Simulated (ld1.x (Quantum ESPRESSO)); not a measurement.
# Configuration tests for potassium (TM semilocal)

| Property | Result |
| --- | --- |
| Element | potassium (K) |
| Generator | ld1.x (Quantum ESPRESSO) 7.5 |
| Type | norm-conserving Troullier–Martins (semilocal form) |
| Functional | Wu–Cohen |
| Relativity | scalar-relativistic |
| Frozen core | [Ne] |
| Valence charge | 9 |
| Reference configuration | 3s2 3p6 4s1 4p0 |
| Partial waves | 3s (bound): rc 2.00 bohr; 3p (bound): rc 2.05 bohr; 3d channel at 0.15 Ry: rc 1.80 bohr |
| Local potential | the d channel |
| Core correction | Bessel-smoothed model core, default radius (core density twice the valence density) |

Occupied shells without a wave of their own: 4s. They enter only through the test configuration that unscreens the potential, and ld1.x also counts them in the model core charge.

Energies are relative to the spin-unpolarised reference configuration 3s2 3p6 4s1 4p0; without spin polarisation the order of configurations can differ from experiment.

ld1.x takes every shell without a wave as core, so the model core holds the 4s electrons as well and exchange and correlation see them twice. This cancels in the reference configuration, but the file is broken for other ones, and its errors say nothing about a proper core correction.

| valence configuration | charge | ΔE all-electron (eV) | error AE − PS (meV) |
| --- | --- | --- | --- |
| 3s2 3p6 4s0 4p0 | +1 | 4.173 | -522 |
| 3s2 3p6 4s0.5 4p0 | +0.5 | 1.589 | -184 |
| 3s2 3p6 4s0 4p1 | 0 | 1.478 | -272 |
| 3s2 3p5 4s1 4p0 | +1 | 24.947 | +80 |
| 3s1 3p6 4s1 4p0 | +1 | 41.951 | -5.3 |

Run time: the calculation behind this needed 1.1 s (wall time) on one thread (processor not recorded).
